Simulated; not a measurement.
Neutral oganesson inside a hard spherical wall (all orbitals vanish at R), configuration held at [Rn] 5f14 6d10 7s2 7p6 and not refilled when levels cross. All-electron calculation, scalar-relativistic Kohn-Sham, PBE, spin-polarised, spherical densities, point nucleus. Program: a radial shooting solver on a logarithmic mesh with Libxc functionals. Eigenvalues in eV for spin up, with the zero of energy where the potential of the charges vanishes at infinity; a dash marks a level that is unbound or too diffuse for the functional's potential to be trusted. A positive occupied level is held by the wall or, in an anion where self-interaction has pushed it up, behind a barrier. The pressure on the wall is -dE/dV.

R (bohr) = free: E (hartree) -54493.0261; kinetic (hartree) 79189.868; e(6p) -111.73; e(6d) -35.951; e(7s) -28.626; e(7p) -7.089; e(7d, empty) -; e(6f, empty) -; pressure (GPa) 0
R (bohr) = 20: E (hartree) -54493.0261; kinetic (hartree) 79189.874; e(6p) -111.73; e(6d) -35.951; e(7s) -28.626; e(7p) -7.089; e(7d, empty) -; e(6f, empty) -; pressure (GPa) < 0.0001
R (bohr) = 12: E (hartree) -54493.0261; kinetic (hartree) 79189.872; e(6p) -111.73; e(6d) -35.950; e(7s) -28.625; e(7p) -7.089; e(7d, empty) 1.298; e(6f, empty) 3.475; pressure (GPa) 0.000190
R (bohr) = 5: E (hartree) -54492.8501; kinetic (hartree) 79190.955; e(6p) -108.58; e(6d) -32.919; e(7s) -25.904; e(7p) -4.331; e(7d, empty) 9.784; e(6f, empty) 12.746; pressure (GPa) 23.6
R (bohr) = 3.5: E (hartree) -54491.3074; kinetic (hartree) 79198.485; e(6p) -98.343; e(6d) -23.447; e(7s) -17.327; e(7p) 7.660; e(7d, empty) 32.346; e(6f, empty) 26.307; pressure (GPa) 543
R (bohr) = 2.5: E (hartree) -54482.0574; kinetic (hartree) 79239.326; e(6p) -71.399; e(6d) 1.846; e(7s) 11.601; e(7p) 53.465; e(7d, empty) 103.02; e(6f, empty) 62.136; pressure (GPa) 8610
R (bohr) = 1.5: E (hartree) -54363.5354; kinetic (hartree) 79662.033; e(6p) 63.998; e(6d) 166.86; e(7s) 276.47; e(7p) 418.95; e(7d, empty) 545.69; e(6f, empty) 285.02; pressure (GPa) 398000

Cost: 7 timed runs behind this took 0.48 to 0.69 s of wall time each (median 0.5 s), on one thread (processor not recorded).
